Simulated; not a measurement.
Steps of a relaxation of C$_{7}$H$_{14}$, SMILES `C=C(C)CC(C)C` with RKS PBE0-D4/def2-TZVP.

```sh
$ dft run in.yaml --threads 2 --pin off --events-out ev --progress --plain --max-ram 32768MiB --backend cuda --devices 0, --max-vram 18GiB
```

```yaml
crystal:
  periodic: [false, false, false]
  atoms:
    - {symbol: C, position_ang: [0.550216, -2.098872, -1.080051]}
    - {symbol: C, position_ang: [0.584993, -0.751627, -1.148170]}
    - {symbol: C, position_ang: [1.782732, -0.008117, -1.679970]}
    - {symbol: C, position_ang: [-0.584593, 0.091364, -0.665682]}
    - {symbol: C, position_ang: [-0.756318, 0.128015, 0.871823]}
    - {symbol: C, position_ang: [-2.000215, 0.937903, 1.255411]}
    - {symbol: C, position_ang: [0.495706, 0.655667, 1.582377]}
    - {symbol: H, position_ang: [1.405216, -2.715629, -1.402262]}
    - {symbol: H, position_ang: [-0.336195, -2.633663, -0.700412]}
    - {symbol: H, position_ang: [2.167847, 0.717630, -0.931104]}
    - {symbol: H, position_ang: [2.608305, -0.690160, -1.963134]}
    - {symbol: H, position_ang: [1.506437, 0.592413, -2.574619]}
    - {symbol: H, position_ang: [-1.527430, -0.292275, -1.111893]}
    - {symbol: H, position_ang: [-0.472383, 1.136240, -1.032128]}
    - {symbol: H, position_ang: [-0.912740, -0.923992, 1.203302]}
    - {symbol: H, position_ang: [-2.913679, 0.535928, 0.770208]}
    - {symbol: H, position_ang: [-2.166833, 0.929589, 2.352318]}
    - {symbol: H, position_ang: [-1.895718, 1.999320, 0.942640]}
    - {symbol: H, position_ang: [0.359646, 0.660680, 2.683437]}
    - {symbol: H, position_ang: [1.383423, 0.030848, 1.357363]}
    - {symbol: H, position_ang: [0.721601, 1.698718, 1.270566]}
basis:
  gaussian: {orbitals: def2-TZVP}
hamiltonian: {xc: pbe0, dispersion: d4}
relax: {f_tol: 0.005, max_steps: 150}
```

Positions (Å) and forces (eV/Å) along the path, 6 of 10 steps:

```xyz
21
step=1 energy=-7481.0426 eV
C     0.550   -2.099   -1.080    0.038    0.551   -0.059
C     0.585   -0.752   -1.148   -0.013   -0.730    0.122
C     1.783   -0.008   -1.680    0.158    0.133   -0.085
C    -0.585    0.091   -0.666   -0.188    0.149   -0.119
C    -0.756    0.128    0.872   -0.005   -0.276    0.070
C    -2.000    0.938    1.255   -0.153    0.158    0.021
C     0.496    0.656    1.582    0.166    0.109    0.078
H     1.405   -2.716   -1.402   -0.469    0.357    0.169
H    -0.336   -2.634   -0.700    0.470    0.304   -0.203
H     2.168    0.718   -0.931   -0.197   -0.364   -0.332
H     2.608   -0.690   -1.963   -0.425    0.309    0.149
H     1.506    0.592   -2.575    0.106   -0.308    0.427
H    -1.527   -0.292   -1.112    0.453    0.162    0.221
H    -0.472    1.136   -1.032   -0.022   -0.491    0.164
H    -0.913   -0.924    1.203    0.078    0.498   -0.156
H    -2.914    0.536    0.770    0.449    0.175    0.224
H    -2.167    0.930    2.352    0.105   -0.013   -0.527
H    -1.896    1.999    0.943   -0.030   -0.506    0.142
H     0.360    0.661    2.683    0.036   -0.012   -0.534
H     1.383    0.031    1.357   -0.437    0.291    0.093
H     0.722    1.699    1.271   -0.122   -0.494    0.134
21
step=3 energy=-7481.1351 eV
C     0.540   -2.078   -1.090    0.019   -0.017    0.033
C     0.574   -0.750   -1.141    0.026    0.037    0.093
C     1.768   -0.009   -1.651   -0.006   -0.002   -0.001
C    -0.585    0.084   -0.658   -0.017    0.009   -0.039
C    -0.748    0.122    0.866    0.019   -0.030    0.004
C    -1.979    0.930    1.246    0.012   -0.001   -0.018
C     0.493    0.658    1.562   -0.011   -0.001   -0.011
H     1.390   -2.680   -1.392   -0.016   -0.006   -0.044
H    -0.334   -2.608   -0.727   -0.014   -0.011   -0.003
H     2.142    0.697   -0.903   -0.002    0.004    0.007
H     2.578   -0.684   -1.928    0.010   -0.008   -0.006
H     1.500    0.587   -2.530    0.000    0.009   -0.012
H    -1.513   -0.298   -1.094   -0.022   -0.005    0.000
H    -0.474    1.113   -1.020   -0.004    0.019   -0.018
H    -0.898   -0.912    1.198   -0.002   -0.021    0.009
H    -2.880    0.532    0.773   -0.009   -0.005   -0.006
H    -2.137    0.926    2.328    0.005   -0.003    0.009
H    -1.869    1.972    0.932   -0.003    0.020   -0.004
H     0.358    0.669    2.646   -0.003    0.001    0.012
H     1.371    0.046    1.342    0.010   -0.007   -0.002
H     0.704    1.684    1.244    0.007    0.017   -0.004
21
step=4 energy=-7481.1358 eV
C     0.542   -2.079   -1.086   -0.009   -0.019   -0.073
C     0.578   -0.751   -1.131    0.000    0.017    0.001
C     1.769   -0.009   -1.646   -0.005   -0.007    0.002
C    -0.585    0.082   -0.656    0.014   -0.009    0.021
C    -0.747    0.122    0.867   -0.002    0.006    0.002
C    -1.978    0.930    1.245    0.008   -0.003    0.001
C     0.493    0.661    1.561   -0.008   -0.001   -0.006
H     1.379   -2.682   -1.422    0.007    0.004    0.036
H    -0.335   -2.610   -0.731   -0.007   -0.007    0.015
H     2.145    0.697   -0.898    0.005    0.009    0.010
H     2.579   -0.683   -1.925    0.013   -0.009   -0.003
H     1.498    0.586   -2.524   -0.004    0.009   -0.012
H    -1.512   -0.305   -1.091   -0.011   -0.009   -0.003
H    -0.476    1.109   -1.021    0.002    0.012   -0.010
H    -0.896   -0.912    1.202   -0.002   -0.017    0.006
H    -2.879    0.531    0.772   -0.012   -0.006   -0.007
H    -2.136    0.929    2.326   -0.003    0.001    0.015
H    -1.870    1.972    0.927    0.000    0.017   -0.005
H     0.358    0.676    2.645   -0.002    0.001    0.015
H     1.371    0.050    1.344    0.012   -0.008   -0.002
H     0.704    1.686    1.240    0.005    0.016   -0.004
21
step=6 energy=-7481.1363 eV
C     0.538   -2.081   -1.100    0.002   -0.011   -0.014
C     0.576   -0.753   -1.133    0.009    0.007   -0.006
C     1.770   -0.009   -1.640   -0.001   -0.001    0.016
C    -0.587    0.078   -0.655    0.002   -0.001    0.010
C    -0.745    0.123    0.870   -0.015    0.006   -0.007
C    -1.978    0.931    1.245    0.018   -0.006   -0.001
C     0.495    0.666    1.560    0.002    0.002    0.004
H     1.382   -2.682   -1.421   -0.006    0.003   -0.004
H    -0.341   -2.616   -0.754   -0.003    0.001    0.013
H     2.145    0.692   -0.888    0.002    0.003   -0.001
H     2.580   -0.684   -1.921    0.003    0.000    0.000
H     1.501    0.591   -2.516    0.000    0.000    0.002
H    -1.515   -0.313   -1.084   -0.005   -0.001   -0.003
H    -0.482    1.105   -1.023   -0.007   -0.001   -0.006
H    -0.893   -0.910    1.209    0.000   -0.008   -0.004
H    -2.878    0.528    0.775   -0.007    0.000   -0.001
H    -2.135    0.934    2.327    0.000    0.001    0.002
H    -1.872    1.972    0.923   -0.002    0.003    0.000
H     0.361    0.684    2.645    0.000    0.000    0.002
H     1.373    0.053    1.344    0.004    0.006    0.002
H     0.705    1.691    1.236    0.004   -0.002   -0.004
21
step=7 energy=-7481.1365 eV
C     0.535   -2.083   -1.107    0.000   -0.006   -0.003
C     0.575   -0.755   -1.133    0.012    0.002   -0.002
C     1.771   -0.009   -1.633   -0.005   -0.001    0.008
C    -0.589    0.075   -0.655    0.000    0.000    0.011
C    -0.744    0.123    0.870   -0.015    0.007   -0.005
C    -1.977    0.932    1.246    0.017   -0.007   -0.002
C     0.497    0.669    1.558    0.003    0.001    0.006
H     1.379   -2.682   -1.430   -0.001    0.000   -0.004
H    -0.344   -2.619   -0.764   -0.004    0.004    0.005
H     2.144    0.690   -0.878   -0.001    0.000   -0.001
H     2.581   -0.683   -1.914    0.002    0.000    0.001
H     1.505    0.594   -2.508    0.002    0.001    0.001
H    -1.517   -0.319   -1.081   -0.003    0.000   -0.003
H    -0.487    1.102   -1.026   -0.007   -0.002   -0.006
H    -0.891   -0.909    1.212    0.001   -0.006   -0.004
H    -2.878    0.526    0.778   -0.005    0.001    0.000
H    -2.132    0.937    2.328    0.000    0.001    0.001
H    -1.872    1.972    0.921   -0.001    0.002    0.001
H     0.363    0.691    2.643    0.000    0.000    0.000
H     1.375    0.056    1.343    0.003    0.005    0.002
H     0.706    1.693    1.231    0.003   -0.002   -0.005
21
step=10 energy=-7481.1368 eV
C     0.527   -2.087   -1.129    0.002   -0.002   -0.001
C     0.572   -0.759   -1.135   -0.001    0.001    0.000
C     1.774   -0.010   -1.613    0.000    0.000    0.000
C    -0.595    0.065   -0.654   -0.001    0.000   -0.001
C    -0.741    0.125    0.871    0.001   -0.001    0.000
C    -1.974    0.931    1.249   -0.001    0.001    0.001
C     0.501    0.681    1.551    0.000    0.000    0.000
H     1.371   -2.686   -1.454   -0.001    0.000    0.000
H    -0.358   -2.623   -0.801    0.000    0.000    0.000
H     2.140    0.682   -0.848    0.000    0.000    0.000
H     2.588   -0.682   -1.891    0.000    0.000    0.000
H     1.520    0.602   -2.486    0.000    0.000    0.000
H    -1.522   -0.341   -1.070    0.000    0.000    0.000
H    -0.506    1.090   -1.036    0.001    0.000    0.001
H    -0.881   -0.906    1.220    0.000    0.000    0.000
H    -2.876    0.521    0.789    0.000    0.000    0.000
H    -2.122    0.943    2.331    0.000    0.000    0.000
H    -1.874    1.970    0.917    0.000    0.000    0.000
H     0.368    0.717    2.635    0.000    0.001    0.000
H     1.380    0.066    1.345    0.000   -0.001    0.000
H     0.709    1.700    1.209    0.000    0.000    0.000
```

It took 35 s on 2 threads of an AMD EPYC 7R13 on a shared host and a share of an NVIDIA H100 80 GB, with 0.92 GiB of host memory at the peak.
